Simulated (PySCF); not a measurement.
# Electron correlation in Po⁺ (polonium, charge +1)

[Xe] 4f14 5d10 6s2 6p3, high-spin 4S determinant. Computed with PySCF 2.14 in def2-TZVP with the def2 core potential (60 electrons), with scalar relativity through the core potential. Frozen: 5s2 5p6 5d10; 5 electrons correlated.

MP2 pair energies summed by pair of shells (mhartree):

```
 pair  energy  share (%)
6s-6p  -33.72       65.0
6p-6p  -11.52       22.2
6s-6s   -6.64       12.8
```

Total MP2 correlation energy: -51.89 mhartree.

Same-spin part -14.56 and opposite-spin part -37.32 mhartree; SCS-MP2 scales them by 1/3 and 6/5 to -49.64 mhartree.

```json
{"level": "CCSD", "correlation energy (mhartree)": "-62.10"}
{"level": "(T)", "correlation energy (mhartree)": "-1.49"}
{"level": "CCSD(T)", "correlation energy (mhartree)": "-63.59"}
```

Diagnostics: T1 = 0.0032, D1 = 0.0073, largest double amplitude 0.042.

Task: Is a single reference adequate?

Result: Yes, within this model without spin-orbit coupling: T1 lies below 0.03 and no double amplitude reaches 0.07.

Spin-orbit coupling is strong in this species, so the high-spin LS determinant is a model state.

Run times: of two timed runs behind this, the shorter needed 0.07 s of wall time and the longer 1.5 s, on one thread of Arm Neoverse N1. The hosts were shared with other jobs. Work shared with other runs, such as the integrals, isn't counted.
